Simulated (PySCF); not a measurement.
Solvent effects on NMR parameters

Mapped SMILES: `[F:1][C:2]([F:3])=[C:4]([F:5])[CH:6]1[CH2:7][CH2:8]1` (H(Xn): hydrogen on atom n). Ha(C7), Ha(C8) are cis to C4 on the ring; Hb(C7), Hb(C8) are trans to C4 on the ring.

GIAO PBE0/pcSseg-1 in PySCF 2.14.0 with density-fitted response routines on one PBE0-D3(BJ)/def2-SVP conformer, non-relativistic, equivalent nuclei averaged. Solvents enter as an IEF-PCM continuum (chloroform with ε = 4.7, acetone with ε = 20.5) around the gas-phase geometry. Shifts are referred to CFCl3, TMS computed in the same medium.

Gas phase, δ in ppm: F3 -105.6, F1 -134.4, F5 -204.5, C2 162.5, C4 134.3, C6 8.7, C7/C8 5.3, H(C6) 1.38, Ha(C7)/Ha(C8) 0.82, Hb(C7)/Hb(C8) 0.78. Dipole moment 2.00 D.

Q: How does each δ change in the continuum?

A: 
| atoms | environment | Δδ, chloroform | Δδ, acetone |
| --- | --- | --- | --- |
| F3 | vinylic fluorine | -1.1 | -1.4 |
| F1 | vinylic fluorine | +0.7 | +1.1 |
| F5 | vinylic fluorine | +1.5 | +2.0 |
| C2 | fully substituted alkene carbon | +0.6 | +0.8 |
| C4 | fully substituted alkene carbon | +2.0 | +2.6 |
| C6 | three-membered-ring carbon | +0.5 | +0.6 |
| C7/C8 | three-membered-ring carbon | +0.5 | +0.6 |
| H(C6) | hydrogen on a three-membered-ring carbon | +0.15 | +0.21 |
| Ha(C7)/Ha(C8) | hydrogen on a three-membered-ring carbon | +0.01 | +0.01 |
| Hb(C7)/Hb(C8) | hydrogen on a three-membered-ring carbon | +0.14 | +0.19 |

Changes are relative to the gas phase. The dipole moment becomes 2.32 D in chloroform, 2.42 D in acetone.

Q: Which of the listed nuclei move most (in ppm), and what does the model miss?

A: C4 (fully substituted alkene carbon, +2.6 ppm) in acetone. A continuum only polarises the solute; specific hydrogen bonds, the anisotropy of aromatic solvents and changes of geometry or conformer are outside it.

Run times: 3 timed runs behind this (PBE0/pcSseg-1 NMR shielding; inputs of 13 atoms) took 21 to 43 s of wall time each, on one thread of AMD EPYC (where recorded). Some hosts were shared with other jobs.
